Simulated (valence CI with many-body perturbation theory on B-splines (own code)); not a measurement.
**Energy levels of Cn7+**

Calculated by valence CI with perturbative core correlation (CI+MBPT): five valence electrons over a frozen Dirac-Fock core [Rn] 5f14, a basis of 7 s, 7 p, 8 d, 6 f, 4 g, 1 h functions for each j, with the one-electron correlation potential Σ1, the two-electron term Σ2, the three-electron term Σ3, Breit, model QED; selected CI, second order for the rest, scaled by the run's own slope (own B-spline code, finite nucleus).

No measured spectrum was set against this ion. As an estimate, terms of the open shell hold to 2 to 4 % of their energy, and close levels can change places; different configurations can be misplaced against each other by 1,000 to 8,000 cm⁻¹. Among the levels kept, up to 1100 cm⁻¹ of a level comes from second order outside the variational space, and about a tenth of that is noise between levels of different J, which matters for small intervals. Only levels of the ground parity were solved; by the run's estimate the other parity begins above the list, which can be wrong where configurations are misplaced. The start configuration was taken from a lighter ion of the sequence.

Levels 1 to 35 of 35, with energies above the lowest level, (6d3/2^4 6d5/2) J=5/2. "Leading %" is the weight of the configuration and term that name the level; weights of strongly mixed levels are sums over their largest components and can fall short, so below about 35 % the name and the second component can differ from the true leading terms, or belong to a minority configuration. In the jj column 3d3/2^4 stands for four electrons in 3d with j = 3/2. Lifetimes count E1, E2, E3, M1 and M2 decay at the calculated energies, and are blank where another channel may lead or the interval is too uncertain; long ones can be off by a factor of two.

| No. | Configuration | Term | J | E (cm⁻¹) | Leading % | Leading jj | Lifetime | g |
| --- | --- | --- | --- | --- | --- | --- | --- | --- |
| 1 | 6d5 | 4P | 5/2 | 0.0 | 29 | 6d3/2^4 6d5/2 (85 %) |  | 1.442 |
| 2 | 6d5 | 6S | 5/2 | 23528 | 38 | 6d3/2^3 6d5/2^2 (78 %) | 1.97 ms | 1.305 |
| 3 | 6d5 | 4G | 7/2 | 35043 | 36 | 6d3/2^3 6d5/2^2 (96 %) | 3.16 ms | 1.165 |
| 4 | 6d5 | 4D | 3/2 | 35576 | 42 | 6d3/2^3 6d5/2^2 (94 %) | 1.26 ms | 1.230 |
| 5 | 6d5 | 4G | 11/2 | 38350 | 41 | 6d3/2^3 6d5/2^2 (95 %) |  | 1.132 |
| 6 | 6d5 | 4G | 9/2 | 41070 | 38 | 6d3/2^3 6d5/2^2 (91 %) | 244 ms | 1.151 |
| 7 | 6d5 | 4P | 1/2 | 41413 | 42 | 6d3/2^3 6d5/2^2 (73 %) | 136 ms | 1.856 |
| 8 | 6d5 | 4D | 5/2 | 41720 | 36 | 6d3/2^3 6d5/2^2 (83 %) | 10.8 ms | 1.157 |
| 9 | 6d5 | 2F | 7/2 | 48025 | 36 | 6d3/2^3 6d5/2^2 (91 %) | 38.4 ms | 1.088 |
| 10 | 6d5 | 2D | 3/2 | 57649 | 54 | 6d3/2^3 6d5/2^2 (71 %) | 5.51 ms | 0.801 |
| 11 | 6d5 | 2D | 5/2 | 58311 | 32 | 6d3/2^2 6d5/2^3 (77 %) | 682 μs | 1.265 |
| 12 | 6d5 | 4D | 7/2 | 64830 | 50 | 6d3/2^2 6d5/2^3 (93 %) | 1.42 ms | 1.221 |
| 13 | 6d5 | 4D | 1/2 | 64970 | 32 | 6d3/2^4 7s (52 %) | 1.76 ms | 1.847 |
| 14 | 6d5 | 2I | 11/2 | 67745 | 52 | 6d3/2^2 6d5/2^3 (96 %) | 1.96 ms | 1.082 |
| 15 | 6d5 | 4G | 9/2 | 68182 | 52 | 6d3/2^2 6d5/2^3 (89 %) | 2.11 ms | 1.151 |
| 16 | 6d5 | 4D | 1/2 | 69454 | 40 | 6d3/2^2 6d5/2^3 (63 %) | 1.39 ms | 1.328 |
| 17 | 6d5 | 4P | 3/2 | 71241 | 47 | 6d3/2^2 6d5/2^3 (88 %) | 660 μs | 1.172 |
| 18 | 6d5 | 2F | 5/2 | 72348 | 42 | 6d3/2^2 6d5/2^3 (89 %) | 1.30 ms | 0.992 |
| 19 | 6d5 | 2I | 13/2 | 73745 | 99 | 6d3/2^2 6d5/2^3 (99 %) | 8.77 ms | 1.077 |
| 20 | 6d5 | 2G | 7/2 | 79124 | 52 | 6d3/2^2 6d5/2^3 (92 %) | 3.53 ms | 1.009 |
| 21 | 6d5 | 2H | 9/2 | 80056 | 50 | 6d3/2^2 6d5/2^3 (97 %) | 852 μs | 1.114 |
| 22 | 6d5 | 4F | 5/2 | 80785 | 62 | 6d3/2^2 6d5/2^3 (91 %) | 965 μs | 1.050 |
| 23 | 6d5 | 2D | 3/2 | 83942 | 83 | 6d3/2^2 6d5/2^3 (67 %) | 2.03 ms | 0.862 |
| 24 | 6d5 | 2S | 1/2 | 85548 | 32 | 6d3/2^2 6d5/2^3 (66 %) | 905 μs | 1.808 |
| 25 | 6d5 | 2G | 7/2 | 86839 | 41 | 6d3/2^2 6d5/2^3 (86 %) | 1.62 ms | 1.047 |
| 26 | 6d4.7s | 6D | 3/2 | 87208 | 64 | 6d3/2^3 6d5/2 7s (83 %) | 1.08 ms | 1.755 |
| 27 | 6d5 | 2G | 9/2 | 94538 | 66 | 6d3/2^2 6d5/2^3 (81 %) | 2.09 ms | 1.113 |
| 28 | 6d4.7s | 6D | 5/2 | 96805 | 42 | 6d3/2^3 6d5/2 7s (47 %) | 791 μs | 1.434 |
| 29 | 6d5 | 4P | 5/2 | 100420 | 24 | 6d3/2 6d5/2^4 (59 %) | 464 μs | 1.346 |
| 30 | 6d4.7s | 6D | 7/2 | 102320 | 36 | 6d3/2^3 6d5/2 7s (75 %) | 1.19 ms | 1.299 |
| 31 | 6d4.7s | 2P | 1/2 | 103640 | 33 | 6d3/2^3 6d5/2 7s (70 %) | 315 μs | 1.241 |
| 32 | 6d5 | 2P | 3/2 | 103990 | 43 | 6d3/2^2 6d5/2^3 (63 %) | 1.12 ms | 1.108 |
| 33 | 6d4.7s | 4F | 9/2 | 104110 | 29 | 6d3/2^3 6d5/2 7s (75 %) | 788 μs | 1.262 |
| 34 | 6d5 | 2F | 7/2 | 107280 | 30 | 6d3/2 6d5/2^4 (91 %) | 542 μs | 1.188 |
| 35 | 6d5 | 2D | 5/2 | 107470 | 52 | 6d3/2^2 6d5/2^3 (59 %) | 764 μs | 1.121 |

The ionisation energy to 6d4 3P_0 of the next ion comes out as 99.725 eV. All 35 levels together are meant to be complete up to 107880 cm⁻¹.

The calculation behind this needed 4.5 min (wall time) on one thread of Arm Neoverse V2. The host was shared with other jobs.
